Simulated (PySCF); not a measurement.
## Electron correlation in Po²⁺ (polonium, charge +2)

[Xe] 4f14 5d10 6s2 6p1 6d1, one real determinant (an excited configuration). Computed with PySCF 2.14 in aug-cc-pwCVTZ-PP with ECP60MDF (8s7p6d4f1g, 96 functions), with a scalar-relativistic core potential. Frozen: 5s2 5p6 5d10; 4 electrons correlated.

```csv
level,correlation energy (mhartree)
CCSD,-96.98
(T),-25.59
CCSD(T),-122.57
```

Diagnostics: T1 = 0.051, D1 = 0.1408, largest double amplitude 0.751.

The real determinant used has ⟨L²⟩ near 8 against 12 for a pure F term, so it mixes terms. Spin-orbit coupling, absent here, splits the open shell strongly. The outer electron is Rydberg-like, and this basis confines it to a smaller radius and binds it less than a complete one would. T1 exceeds 0.03, a sign that the reference determinant is poor. A double-excitation amplitude exceeds 0.15, a sign of near-degeneracy.

Cost of the coupled-cluster step: of the order of 30 core-seconds, for 4 correlated electrons.

Iterations:

```
CC2 = 0
CCSD nocc = (np.int64(3), np.int64(1)), nmo = (87, 87)
frozen orbitals [[0, 1, 2, 3, 4, 5, 6, 7, 8], [0, 1, 2, 3, 4, 5, 6, 7, 8]]
max_cycle = 100
direct = 0
conv_tol = 1e-08
conv_tol_normt = 1e-06
diis_space = 8
diis_start_cycle = 0
Init t2, MP2 energy = -0.0503563897223296
Init E_corr(UCCSD) = -0.0503563897507663
cycle = 1  E_corr(UCCSD) = -0.0610398942984779  dE = -0.0106835045  norm(t1,t2) = 0.0865862
cycle = 2  E_corr(UCCSD) = -0.065871608001124  dE = -0.0048317137  norm(t1,t2) = 0.0710579
cycle = 3  E_corr(UCCSD) = -0.079345767805567  dE = -0.0134741598  norm(t1,t2) = 0.0643292
cycle = 4  E_corr(UCCSD) = -0.0846051299874099  dE = -0.00525936218  norm(t1,t2) = 0.0444732
cycle = 5  E_corr(UCCSD) = -0.0881633100486124  dE = -0.00355818006  norm(t1,t2) = 0.0356739
cycle = 6  E_corr(UCCSD) = -0.0829809913550141  dE = 0.00518231869  norm(t1,t2) = 0.0310471
cycle = 7  E_corr(UCCSD) = -0.0936869938458143  dE = -0.0107060025  norm(t1,t2) = 0.0404556
cycle = 8  E_corr(UCCSD) = -0.0972119065156422  dE = -0.00352491267  norm(t1,t2) = 0.0160965
cycle = 9  E_corr(UCCSD) = -0.0964096886349838  dE = 0.000802217881  norm(t1,t2) = 0.00391168
cycle = 10  E_corr(UCCSD) = -0.09713761677436  dE = -0.000727928139  norm(t1,t2) = 0.00209589
cycle = 11  E_corr(UCCSD) = -0.0969241948008337  dE = 0.000213421974  norm(t1,t2) = 0.000576105
cycle = 12  E_corr(UCCSD) = -0.0969846389377597  dE = -6.04441369e-05  norm(t1,t2) = 0.000196841
cycle = 13  E_corr(UCCSD) = -0.0969784744271148  dE = 6.16451064e-06  norm(t1,t2) = 2.64551e-05
cycle = 14  E_corr(UCCSD) = -0.0969775212671206  dE = 9.53159994e-07  norm(t1,t2) = 3.05511e-06
cycle = 15  E_corr(UCCSD) = -0.0969776432476186  dE = -1.21980498e-07  norm(t1,t2) = 4.81884e-07
cycle = 16  E_corr(UCCSD) = -0.0969776489161289  dE = -5.66851029e-09  norm(t1,t2) = 3.86327e-08
UCCSD converged
E(UCCSD) = -235.4494303228265  E_corr = -0.09697764891612885
UCCSD(T) correction = -0.0255902295594454
```

The reference is one real determinant that mixes LS terms of this configuration.
